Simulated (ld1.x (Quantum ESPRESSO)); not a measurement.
## Cutoff test, hydrogen, PAW

* Element: hydrogen (H)
* Generator: ld1.x (Quantum ESPRESSO) 7.5
* Type: PAW
* Functional: LDA (PZ)
* Relativity: scalar-relativistic
* Frozen core: none
* Valence charge: 1
* Reference configuration: 1s1
* Partial waves: 1s (bound): rcut 0.85, rcutus 1.20 bohr; 1s channel at -0.1 Ry: rcut 0.85, rcutus 1.20 bohr; 2p channel at 0.4 Ry: rcut 0.95, rcutus 1.25 bohr
* Local potential: all-electron potential smoothed inside 1.25 bohr (lloc = -1)
* Core correction: none
* Augmentation charge: BG, radius 0.70 bohr

The pseudo-atom Hamiltonian at the reference potential is diagonalised in spherical Bessel functions j_l(qr) that vanish at 20 bohr, with q² up to the cutoff. All-electron valence levels (Ry): 1s -0.4673.

How do the lowest levels (Ry) of each channel move with the cutoff, and are there ghosts?

```json
{"cutoff (Ry)": "8", "s #1": "-0.4338", "p #1": "0.0306", "d #1": "0.0775", "f #1": "0.1194", "Σ f·Δε (mRy)": "33.6"}
{"cutoff (Ry)": "10", "s #1": "-0.4456", "p #1": "0.0306", "d #1": "0.0775", "f #1": "0.1194", "Σ f·Δε (mRy)": "21.8"}
{"cutoff (Ry)": "12", "s #1": "-0.4537", "p #1": "0.0305", "d #1": "0.0775", "f #1": "0.1194", "Σ f·Δε (mRy)": "13.6"}
{"cutoff (Ry)": "15", "s #1": "-0.4592", "p #1": "0.0305", "d #1": "0.0775", "f #1": "0.1194", "Σ f·Δε (mRy)": "8.2"}
{"cutoff (Ry)": "21", "s #1": "-0.4655", "p #1": "0.0305", "d #1": "0.0775", "f #1": "0.1194", "Σ f·Δε (mRy)": "1.9"}
{"cutoff (Ry)": "25", "s #1": "-0.4664", "p #1": "0.0305", "d #1": "0.0775", "f #1": "0.1194", "Σ f·Δε (mRy)": "0.9"}
{"cutoff (Ry)": "30", "s #1": "-0.4671", "p #1": "0.0305", "d #1": "0.0775", "f #1": "0.1194", "Σ f·Δε (mRy)": "0.3"}
{"cutoff (Ry)": "35", "s #1": "-0.4673", "p #1": "0.0305", "d #1": "0.0775", "f #1": "0.1194", "Σ f·Δε (mRy)": "0.1"}
{"cutoff (Ry)": "400", "s #1": "-0.4673", "p #1": "0.0305", "d #1": "0.0775", "f #1": "0.1194", "Σ f·Δε (mRy)": "0.0"}
```

Result: no extra level below or beside the all-electron valence levels (s, p, d, f tested); 10 mRy is reached at 15 Ry and 1 mRy at 25 Ry.

Cost: the run behind this took 1.9 s on one thread (processor not recorded).
